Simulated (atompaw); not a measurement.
Building the PAW (atompaw) potential for thorium (Th) (LDA (PW92), scalar-relativistic).

Input for atompaw 4.2.0.5:

```
Th 90
LDA-PW scalarrelativistic loggrid 2001 logderivrange -2 5 176
7 7 6 5 0 0
7 1 0
6 2 2
5 3 0
0 0 0
c
c
c
c
c
c
v
c
c
c
c
c
v
c
c
c
v
c
v
3
3.00 2.70 1.95 2.70
y
1.4
n
y
0.7
n
y
1.55
n
y
0.15
n
bloechl besselshape
4 -0.5 troulliermartins
PWSCFOUT
UPFDX 0.0125d0 UPFXMIN -7.d0 UPFZMESH 90.d0
END
```

Command:

```bash
atompaw < Th.input > Th.log
```

Resulting log (summary file):

```
[... start of the log left out ...]
 Exchange-correlation type: LDA, Perdew-Wang correlation

 Radial integration grid is logarithmic
 r0 =   7.6967525E-05 h =   6.9270773E-03   n =      2001 rmax =   8.0000000E+01

 Scalar relativistic calculation

 SCatom converged in   4 iterations
   nz     =  90.00
   delta  =       1.586162106770E-14

 Valence Electron Orbital energies:
  n  l      occupancy      energy
   7  0      2.0000000E+00 -3.3570281E-01
   7  1      0.0000000E+00 -9.8085764E-02
   6  2      2.0000000E+00 -2.3569066E-01
   5  3      0.0000000E+00 -2.9342232E-01

 Total energy
   Total                    :   -52868.51701899001637
   Valence                  :     -882.75649997153164

 PAW parameters:
       lmax =            3
         rc =    3.0207180299907508
        irc =         1528
   rc_shape =    2.7038003986176018
    rc_vloc =    1.9524300014808771
    rc_core =    2.7038003986176018

iter nodes cp cpmin cpmax 999 0 -9.9715889E+01 -1.0000000E+02 -1.5534807E+01
iter nodes del 999 0 -13.686100649644811
bsolv iter cp 1000 -99.486126364931295
iter nodes cp cpmin cpmax 1000 0 -9.9486126E+01 -1.0000000E+02 -1.5534807E+01
iter nodes del 1000 0 -13.885685393014576
terminating projector 1000
```

The run stopped because the iteration for the Blöchl projector did not settle.

The run took about 9.7 s on one core of a shared server CPU.
